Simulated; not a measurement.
Results of a calculation; reference values are marked as such.
Question: The actinium ion Ac+, [Rn] 7s2. Level of theory: non-relativistic Kohn-Sham, r2SCAN, spin-polarised, spherical densities, point nucleus; meta-GGA in the generalised Kohn-Sham scheme (a radial shooting solver on a logarithmic mesh with Libxc functionals). Every spin shell is full or empty, so the densities are truly spherical. Functionals are evaluated on that one density, not self-consistently. Rank these orbital-free kinetic functionals by their error against the exact value of the orbitals, and give that value: Thomas-Fermi, von Weizsacker, TF + vW, TF + vW/9, LC94, APBEK, revAPBEK, Perdew 92, Thakkar, Pearson, LKT, PG1, DePristo-Kress, Ernzerhof.

Answer: Exact: 23721.5 hartree. From best to worst, with 100 (|E| - |E exact|)/|E exact| (equal figures are ties): LC94 +0.05, APBEK +0.07, DePristo-Kress -0.18, revAPBEK +0.20, Ernzerhof -0.45, Perdew 92 -0.64, TF + vW/9 -0.64, Pearson -0.79, Thakkar -0.79, Thomas-Fermi -4.44, PG1 +11.93, LKT +15.31, TF + vW +29.73, von Weizsacker -65.83.

Run time: the run behind this needed 0.43 s (wall time) on one thread (processor not recorded).
